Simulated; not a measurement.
Results of a calculation; reference values are marked as such.
The rhenium ion Re52+, configuration [Ne] 3s2 3p5.5 3d5 4s0.5 (fractional occupations, a model configuration). Level of theory: Dirac Kohn-Sham, BLYP, spin-unpolarised, spherical densities, finite nucleus; open shells fill j = l - 1/2 first; Fermi nuclear charge, rms radius 5.3698 fm (a radial shooting solver on a logarithmic mesh with Libxc functionals).

Spin-orbit splittings of the eigenvalues, e(l+1/2) - e(l-1/2), with zeta = 2 splitting/(2l+1) and mean radii in bohr:

shell,occ.,splitting (eV),zeta (eV),<r> j=l-1/2,<r> j=l+1/2
2p,6,1455,970.2,0.06211,0.07005
3p,5.5,353.8,235.9,0.1775,0.1903
3d,5,80.36,32.15,0.1643,0.1682
4p,0,129.1,86.06,0.3559,0.3736
4d,0,29.84,11.94,0.3542,0.3592
4f,0,10.41,2.974,0.3191,0.3214

Cost: the run behind this took 0.08 s of wall time on one thread (processor not recorded).
